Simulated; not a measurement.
Calculation: HSE06/cc-pVTZ // PBE0-D3(BJ)/def2-TZVP.

Input:
```yaml
crystal:
  periodic: [false, false, false]
  atoms:
    - { symbol: C, position_ang: [-0.239856, 0.365572, 0.0] }
    - { symbol: Cl, position_ang: [1.344935, -0.079262, -0.000004] }
    - { symbol: H, position_ang: [-1.105079, -0.28631, 0.000004] }
basis:
  gaussian: { orbitals: cc-pVTZ }
hamiltonian:
  xc: hse06
magnetization:
  spin_polarized: true
  initial_magnetization: 2
```

Output:

```
Functional definition: HSE06
532 factors; their error is unknown
39 factors; integrals over basis functions are off by at most 2.0e-6 eV
mean field evaluation 1: about -13562.7845 eV, gradient 2.8e1 eV
mean field evaluation 2: about -13557.8480 eV, gradient 4.1e1 eV
mean field evaluation 4: about -13567.2127 eV, gradient 1.5e0 eV
mean field evaluation 8: about -13567.2264 eV, gradient 3.3e-2 eV
mean field evaluation 16: about -13567.3014 eV, gradient 2.2e-5 eV
mean field -13567.30136937 eV, -498.5891290771 hartree, gradient 2.2e-5 eV, S^2 2.007952; 0 other end points of the search recorded, 0 dependent functions left out
reference -13567.30139588 eV, -498.5891300514 hartree; 13, 11 occupied and 65, 67 virtual orbitals, 532 factors
Total energy: -13567.30139588 eV, -498.5891300514 hartree
```
